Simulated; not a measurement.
## Nudged elastic band run: CH₅BrFNSi

input.yaml

```yaml
crystal:
  periodic: [false, false, false]
  atoms:
    - { symbol: C, position_ang: [-1.145721, 0.158583, -0.823055] }
    - { symbol: "N", position_ang: [-0.066549, -0.608829, -0.243358] }
    - { symbol: Si, position_ang: [1.100193, -0.089869, 0.872925] }
    - { symbol: F, position_ang: [0.517463, 0.153462, 2.367822] }
    - { symbol: Br, position_ang: [1.896713, 1.889663, 0.270576] }
    - { symbol: H, position_ang: [-1.213382, -0.001498, -1.911673] }
    - { symbol: H, position_ang: [-2.128293, -0.079146, -0.378759] }
    - { symbol: H, position_ang: [-0.962513, 1.232109, -0.66774] }
    - { symbol: H, position_ang: [-0.08648, -1.60085, -0.453771] }
    - { symbol: H, position_ang: [2.171569, -1.104826, 0.969934] }
basis:
  gaussian: { orbitals: def2-SVP }
hamiltonian:
  xc: pbe0
  dispersion: d4
neb:
  order_check: false
  images: 7
  f_tol: 0.05
  max_iterations: 60
  spring: 50.0
  final_atoms:
    - { symbol: C, position_ang: [-0.98781936, -0.04567271, -0.44093039] }
    - { symbol: "N", position_ang: [0.22889956, -0.76760443, -0.04229034] }
    - { symbol: Si, position_ang: [1.52173448, 0.23075816, 1.24594291] }
    - { symbol: F, position_ang: [0.24105108, 1.09473965, 1.84759336] }
    - { symbol: Br, position_ang: [2.13447418, 1.62629417, -0.54098919] }
    - { symbol: H, position_ang: [-0.68526485, 0.88256189, -0.94257312] }
    - { symbol: H, position_ang: [-1.61296811, -0.64671859, -1.11723105] }
    - { symbol: H, position_ang: [-1.5521338, 0.22205192, 0.45962143] }
    - { symbol: H, position_ang: [0.80164088, -0.98635362, -0.86171758] }
    - { symbol: H, position_ang: [-0.00661406, -1.66125745, 0.39547499] }
  initial_path:
    images:
      - { positions_ang: [[-1.145721, 0.158583, -0.823055], [-0.066549, -0.608829, -0.243358], [1.100193, -0.089869, 0.872925], [0.517463, 0.153462, 2.367822], [1.896713, 1.889663, 0.270576], [-1.213382, -0.001498, -1.911673], [-2.128293, -0.079146, -0.378759], [-0.962513, 1.232109, -0.66774], [-0.08648, -1.60085, -0.453771], [2.171569, -1.104826, 0.969934]] }
      - { positions_ang: [[-1.13078788, 0.11116303, -0.75434392], [-0.03659458, -0.62412583, -0.20349214], [1.11988425, -0.05639714, 0.88603561], [0.51403611, 0.34148432, 2.28789527], [2.03624423, 1.76023226, 0.12364994], [-1.13373634, 0.21917995, -1.73342833], [-2.02499845, -0.22986209, -0.57079595], [-1.15342459, 1.01826553, -0.43433669], [0.07403336, -1.46079732, -0.54927061], [1.81834389, -1.13034371, 0.9509878]] }
      - { positions_ang: [[-1.11585476, 0.06374307, -0.68563284], [-0.00664016, -0.63942266, -0.16362628], [1.1395755, -0.02292529, 0.89914622], [0.51060923, 0.52950664, 2.20796855], [2.17577547, 1.63080153, -0.02327612], [-1.05409069, 0.43985791, -1.55518366], [-1.9217039, -0.38057819, -0.76283289], [-1.34433617, 0.80442205, -0.20093337], [0.23454671, -1.32074465, -0.64477022], [1.46511878, -1.15586141, 0.9320416]] }
      - { positions_ang: [[-1.10092164, 0.0163231, -0.61692176], [0.02331425, -0.65471949, -0.12376042], [1.15926675, 0.01054657, 0.91225683], [0.50718234, 0.71752896, 2.12804182], [2.3153067, 1.50137079, -0.17020218], [-0.97444503, 0.66053586, -1.37693898], [-1.81840936, -0.53129428, -0.95486984], [-1.53524776, 0.59057858, 0.03246994], [0.39506007, -1.18069197, -0.74026983], [1.11189367, -1.18137912, 0.9130954]] }
      - { positions_ang: [[-1.08598852, -0.03109687, -0.54821068], [0.05326867, -0.67001632, -0.08389455], [1.178958, 0.04401842, 0.92536744], [0.50375545, 0.90555128, 2.04811509], [2.45483793, 1.37194006, -0.31712824], [-0.89479937, 0.88121381, -1.19869431], [-1.71511481, -0.68201037, -1.14690678], [-1.72615934, 0.3767351, 0.26587326], [0.55557343, -1.04063929, -0.83576944], [0.75866856, -1.20689682, 0.8941492]] }
      - { positions_ang: [[-1.06144623, -0.03474083, -0.52139061], [0.09717639, -0.69441335, -0.0734935], [1.26465212, 0.09070336, 1.00551131], [0.43807936, 0.95284837, 1.99798466], [2.374747, 1.43552859, -0.37309347], [-0.84241574, 0.88155083, -1.13466402], [-1.68957813, -0.67318743, -1.13948785], [-1.68265296, 0.33806431, 0.3143103], [0.61709029, -1.02706788, -0.84225647], [0.5673479, -1.32048698, 0.76948065]] }
      - { positions_ang: [[-1.03690394, -0.03838479, -0.49457053], [0.14108412, -0.71881038, -0.06309245], [1.35034624, 0.13738829, 1.08565517], [0.37240327, 1.00014546, 1.94785422], [2.29465606, 1.49911712, -0.42905871], [-0.79003211, 0.88188785, -1.07063372], [-1.66404146, -0.66436448, -1.13206892], [-1.63914657, 0.29939351, 0.36274734], [0.67860715, -1.01349646, -0.84874351], [0.37602725, -1.43407713, 0.6448121]] }
      - { positions_ang: [[-1.01236165, -0.04202875, -0.46775046], [0.18499184, -0.7432074, -0.0526914], [1.43604036, 0.18407323, 1.16579904], [0.30672717, 1.04744256, 1.89772379], [2.21456512, 1.56270564, -0.48502395], [-0.73764848, 0.88222487, -1.00660342], [-1.63850479, -0.65554154, -1.12464998], [-1.59564018, 0.26072272, 0.41118439], [0.74012402, -0.99992504, -0.85523055], [0.18470659, -1.54766729, 0.52014354]] }
      - { positions_ang: [[-0.98781936, -0.04567271, -0.44093039], [0.22889956, -0.76760443, -0.04229034], [1.52173448, 0.23075816, 1.24594291], [0.24105108, 1.09473965, 1.84759336], [2.13447418, 1.62629417, -0.54098919], [-0.68526485, 0.88256189, -0.94257312], [-1.61296811, -0.64671859, -1.11723105], [-1.5521338, 0.22205192, 0.45962143], [0.80164088, -0.98635362, -0.86171758], [-0.00661406, -1.66125745, 0.39547499]] }
```

Run as:

```bash
$ dft run input.yaml --threads 2 --pin off --max-ram 3072MiB --backend cpu --events-out ev --progress --plain --runs-dir out
```

Output, in part (warnings, iteration lines, the closing report on the highest movable image, with atoms numbered from 0):

```
NEB end point (image 0): max|allowed force component| = 1.111e-2 eV/Å (the criterion of neb.relax_end_points is 1.000e-2)
NEB end point (image 8): max|allowed force component| = 9.111e-3 eV/Å (the criterion of neb.relax_end_points is 1.000e-2)
NEB iter   1: max|band force component| = 1.093e1 eV/Å  barrier→ = 5.3611 eV  barrier← = 4.4510 eV  Δτ_max = 0.1969 Å  (235 SCF iters)
NEB iter   2: max|band force component| = 1.071e1 eV/Å  barrier→ = 3.3880 eV  barrier← = 2.4778 eV  Δτ_max = 0.1985 Å  (195 SCF iters)
NEB iter   3: max|band force component| = 4.394e0 eV/Å  barrier→ = 3.0897 eV  barrier← = 2.1795 eV  Δτ_max = 0.1970 Å  (196 SCF iters)
NEB iter   4: max|band force component| = 1.422e0 eV/Å  barrier→ = 2.8471 eV  barrier← = 1.9369 eV  Δτ_max = 0.2000 Å  (191 SCF iters)
NEB iter   5: max|band force component| = 1.125e0 eV/Å  barrier→ = 2.2496 eV  barrier← = 1.3394 eV  Δτ_max = 0.1484 Å  (192 SCF iters)
NEB iter   6: max|band force component| = 8.171e-1 eV/Å  barrier→ = 2.2462 eV  barrier← = 1.3360 eV  Δτ_max = 0.2000 Å  (188 SCF iters)
NEB iter   7: max|band force component| = 1.520e0 eV/Å  barrier→ = 2.0661 eV  barrier← = 1.1560 eV  Δτ_max = 0.1003 Å  (186 SCF iters)
NEB iter   8: max|band force component| = 1.883e0 eV/Å  barrier→ = 2.0614 eV  barrier← = 1.1513 eV  CI = image 5  Δτ_max = 0.1936 Å  (183 SCF iters)
NEB iter   9: max|band force component| = 1.678e0 eV/Å  barrier→ = 2.6234 eV  barrier← = 1.7132 eV  CI = image 5  Δτ_max = 0.1958 Å  (193 SCF iters)
NEB iter  10: max|band force component| = 1.666e0 eV/Å  barrier→ = 2.9490 eV  barrier← = 2.0388 eV  CI = image 5  Δτ_max = 0.0865 Å  (188 SCF iters)
NEB iter  11: max|band force component| = 6.872e-1 eV/Å  barrier→ = 2.8678 eV  barrier← = 1.9576 eV  CI = image 5  Δτ_max = 0.0436 Å  (183 SCF iters)
NEB iter  12: max|band force component| = 3.008e-1 eV/Å  barrier→ = 2.8564 eV  barrier← = 1.9463 eV  CI = image 5  Δτ_max = 0.0397 Å  (183 SCF iters)
NEB iter  13: max|band force component| = 1.010e-1 eV/Å  barrier→ = 2.8546 eV  barrier← = 1.9445 eV  CI = image 5  Δτ_max = 0.0124 Å  (178 SCF iters)
NEB iter  14: max|band force component| = 4.293e-2 eV/Å  barrier→ = 2.8536 eV  barrier← = 1.9435 eV  CI = image 5  Δτ_max = 0.0000 Å  (357 SCF iters)
Total energy: -83218.22360258 eV, -3058.2133100568 hartree
Atom 0 at    -1.179941    -0.037505    -0.545965 Å, force    -0.019932     0.002837    -0.018553 eV/Å
Atom 1 at     0.144314    -0.556822    -0.254637 Å, force     0.040061     0.005579     0.027833 eV/Å
Atom 2 at     1.347694     0.075634     1.005692 Å, force    -0.010320     0.011288    -0.004585 eV/Å
Atom 3 at     0.314042     1.048259     1.822323 Å, force     0.007807    -0.002173    -0.007397 eV/Å
Atom 4 at     2.807427     1.497953     0.021777 Å, force    -0.000621     0.004076    -0.001785 eV/Å
Atom 5 at    -1.136638     0.758695    -1.309119 Å, force     0.002848    -0.001030     0.005768 eV/Å
Atom 6 at    -1.854545    -0.830463    -0.902142 Å, force     0.001493     0.002457     0.003314 eV/Å
Atom 7 at    -1.595912     0.403488     0.370180 Å, force    -0.002316    -0.001943     0.002677 eV/Å
Atom 8 at     0.590282    -1.039796    -1.036301 Å, force    -0.004360    -0.000294    -0.003483 eV/Å
Atom 9 at     0.646277    -1.370644     0.831093 Å, force    -0.014661    -0.020797    -0.003789 eV/Å
Dipole moment:    -0.481089    -0.460847    -0.471298 e Å
```

The run converged. Neighbouring images differ by up to 2.1 eV, so the band resolves the path poorly. Another band between the same ends (7 images) ends at a top of the same energy, where a vibrational analysis finds 1 clearly imaginary mode. The orbitals stay closed-shell, which can raise the energy where a bond breaks towards radicals; this wasn't checked here.

Final band (atoms are numbered from 1 in the order of the input):

```csv
image,path coordinate (Å),energy (eV),Si3–H10 (Å),N2–H10 (Å)
0,0.00,0.00,1.48,2.59
1,0.85,0.01,1.48,2.59
2,1.69,0.02,1.48,2.60
3,2.54,0.05,1.48,2.62
4,3.39,0.77,1.47,2.20
5,4.23,2.85,1.62,1.45
6,4.85,1.38,2.11,1.04
7,5.48,0.97,2.50,1.02
8,6.10,0.91,2.58,1.02
```

Time of the run: 2 min on 2 threads of AMD EPYC 9R45 96-Core Processor (Zen 5) (shared host), peak memory 0.35 GiB.
